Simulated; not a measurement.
Pu LXIV, 31 electrons, occupied as [Ar] 3d10 4s1.75 4p1 5p0.25 (fractional occupations, a model configuration). All-electron calculation, Dirac Kohn-Sham, PBE, spin-unpolarised, spherical densities, point nucleus; open shells fill j = l - 1/2 first. Program: a radial shooting solver on a logarithmic mesh with Libxc functionals.

Unscreened Slater integrals over Kohn-Sham orbitals (cm^-1). Large and small components are both included. Empty in this configuration: 4p3/2.

| integral | value |
|---|---|
| F0(5p1/2,5p1/2) | 428200 |
| F0(5p1/2,4p1/2) | 511110 |
| G0(5p1/2,4p1/2) | 44945 |
| F0(5p1/2,4s1/2) | 507860 |
| G1(5p1/2,4s1/2) | 47703 |
| F0(5p1/2,3d5/2) | 581310 |
| G3(5p1/2,3d5/2) | 34448 |
| F0(5p1/2,4p3/2) | 499630 |
| G2(5p1/2,4p3/2) | 56714 |
| F0(4p1/2,4p1/2) | 727030 |
| F0(4p1/2,4s1/2) | 718550 |
| G1(4p1/2,4s1/2) | 470900 |
| F0(4p1/2,3d5/2) | 902960 |
| G3(4p1/2,3d5/2) | 93455 |
| F0(4p1/2,4p3/2) | 693400 |
| G2(4p1/2,4p3/2) | 333860 |
| F0(4s1/2,4s1/2) | 711200 |
| F0(4s1/2,3d5/2) | 883970 |
| G2(4s1/2,3d5/2) | 88566 |
| F0(4s1/2,4p3/2) | 686750 |
| G1(4s1/2,4p3/2) | 447530 |
| F0(3d5/2,3d5/2) | 1497200 |
| F2(3d5/2,3d5/2) | 771450 |
| F4(3d5/2,3d5/2) | 498400 |
| F0(3d5/2,4p3/2) | 842100 |
| F2(3d5/2,4p3/2) | 250220 |
| G1(3d5/2,4p3/2) | 79560 |
| G3(3d5/2,4p3/2) | 81563 |
| F0(4p3/2,4p3/2) | 665880 |
| F2(4p3/2,4p3/2) | 341350 |

Cost: the calculation behind this took 0.1 s of wall time on one thread (processor not recorded).
